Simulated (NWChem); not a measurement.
# Al2H6O4; SMILES of its parts [OH][AlH][OH].[AlH]([OH])[OH]

```xyz
12

Al     1.3738     0.0007     0.0329
Al    -1.1967    -0.0512    -0.0271
H      0.0402     1.1617     0.0900
O      2.1988    -0.0110     1.5334
H      1.8304     0.3760     2.3416
O      2.2667     0.0472    -1.4275
H      1.9525    -0.3538    -2.2516
H      0.0923    -1.2131    -0.0853
O     -1.9884     0.0418     1.4997
H     -2.6950    -0.5792     1.7368
O     -1.9121    -0.1746    -1.5889
H     -2.6315     0.4176    -1.8591
```
Atoms are numbered in this order, from 1.

Computed with NWChem. Coordinates come from a PBE-D3(BJ)/def2-SVP optimisation. Atomic charges in e: unrestrained fits to the electrostatic potential beside Mulliken populations; buried atoms are poorly determined by the fit.

Question: Predict the results for B3LYP/def2-SVP. Quantities: ESP Al1; Mulliken Al1; ESP Al2; Mulliken Al2; ESP O4; Mulliken O4; ESP O6; Mulliken O6; ESP O9; Mulliken O9; relative RMS misfit of the potential (%).

Answer: 
| Quantity | Value |
|---|---|
| ESP Al1 | 0.93 |
| Mulliken Al1 | 0.81 |
| ESP Al2 | 0.93 |
| Mulliken Al2 | 0.69 |
| ESP O4 | -0.71 |
| Mulliken O4 | -0.45 |
| ESP O6 | -0.71 |
| Mulliken O6 | -0.45 |
| ESP O9 | -0.80 |
| Mulliken O9 | -0.45 |
| relative RMS misfit of the potential (%) | 19 |
